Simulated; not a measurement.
Values are calculated unless marked as measured or tabulated.
Species: Ac75+. Configuration: [Ne] 3s2 3p2. Level of theory: scalar-relativistic Kohn-Sham, LB94 model potential, spin-polarised, spherical densities, finite nucleus; open shells are filled with parallel spins first (spin-orbit coupling, left out, can overturn this in heavy ions); Fermi nuclear charge, rms radius 5.6697 fm (a radial shooting solver on a logarithmic mesh with Libxc functionals).

Normalised radial functions P(r) = r R(r), r in bohr:

r,3s up
0.0007009,0.4381
0.0007777,0.4705
0.000863,0.5047
0.0009653,0.5437
0.001071,0.5819
0.001198,0.6249
0.001329,0.6667
0.001475,0.7101
0.00165,0.7582
0.001831,0.8040
0.002031,0.8505
0.002272,0.9007
0.002521,0.9469
0.002797,0.9918
0.003129,1.0378
0.003472,1.0771
0.003883,1.1143
0.004309,1.1424
0.004781,1.1625
0.005348,1.1731
0.005934,1.1702
0.006584,1.1527
0.007364,1.1146
0.008171,1.0585
0.009067,0.9799
0.01014,0.8673
0.01125,0.7347
0.01259,0.5601
0.01397,0.3681
0.0155,0.1483
0.01733,-0.1162
0.01923,-0.3824
0.02134,-0.6609
0.02387,-0.9624
0.02649,-1.2296
0.02963,-1.4845
0.03287,-1.6705
0.03648,-1.7870
0.0408,-1.8115
0.04527,-1.7217
0.05023,-1.5099
0.05618,-1.1400
0.06234,-0.6709
0.06917,-0.1005
0.07737,0.5889
0.08585,1.2498
0.09603,1.9188
0.1066,2.4394
0.1182,2.8104
0.1322,3.0018
0.1467,2.9723
0.1628,2.7576
0.1821,2.3648
0.2021,1.9120
0.2242,1.4397
0.2508,0.9741
0.2783,0.6220
0.3113,0.3469
0.3454,0.1821
0.3832,0.0857
0.4286,0.0333
0.4756,0.0121

3s up: eigenvalue -10763.7 eV, 2 radial nodes at r = 0.0165, 0.0704 bohr, <r> = 0.145 bohr, 90 % of the charge inside 0.211 bohr.

Run time: the run behind this needed 0.13 s of wall time on one thread (processor not recorded).
